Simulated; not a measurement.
All-electron atom: U II in [Rn] 5f4.5 7s0.5 (fractional occupations, a model configuration). Calculated with a radial shooting solver on a logarithmic mesh with Libxc functionals: Dirac Kohn-Sham, BLYP, spin-unpolarised, spherical densities, finite nucleus; open shells are shared between the two j in proportion to 2j + 1; Fermi nuclear charge, rms radius 5.8571 fm.

Spin-orbit splittings of the eigenvalues, e(l+1/2) - e(l-1/2), with zeta = 2 splitting/(2l+1) and mean radii in bohr:

shell,occ.,splitting (eV),zeta (eV),<r> j=l-1/2,<r> j=l+1/2
2p,6,3828,2552,0.04576,0.05599
3p,6,881.8,587.9,0.1382,0.1566
3d,10,179.0,71.60,0.1351,0.1405
4p,6,229.9,153.3,0.3183,0.3549
4d,10,42.29,16.92,0.3517,0.3626
4f,14,11.01,3.147,0.3521,0.3575
5p,6,54.32,36.21,0.6952,0.7749
5d,10,8.011,3.204,0.8710,0.8998
5f,4.5,0.7048,0.2014,1.659,1.763
6p,6,8.321,5.547,1.686,1.945

Timing: the run behind this took 0.27 s of wall time on one thread (processor not recorded).
